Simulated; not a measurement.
Input:

Input:
```yaml
crystal:
  periodic: [false, false, false]
  atoms:
    - {symbol: As, position_ang: [0.00558164, 0.02175037, 0.67270788]}
    - {symbol: H, position_ang: [-0.73806061, -0.94239596, -0.19627661]}
    - {symbol: H, position_ang: [-0.46189078, 1.14135137, -0.20231564]}
    - {symbol: H, position_ang: [1.20435128, -0.13964097, -0.20736065]}
basis:
  gaussian:
    orbitals: def2-TZVP
hamiltonian:
  xc: b3lyp
  dispersion: d3bj
relax: {f_tol: 0.002, max_steps: 150}
```

Question: What final total energy does it print?

Answer: -2237.71302 Eh (B3LYP-D3(BJ)/def2-TZVP). The basis has 66 functions.
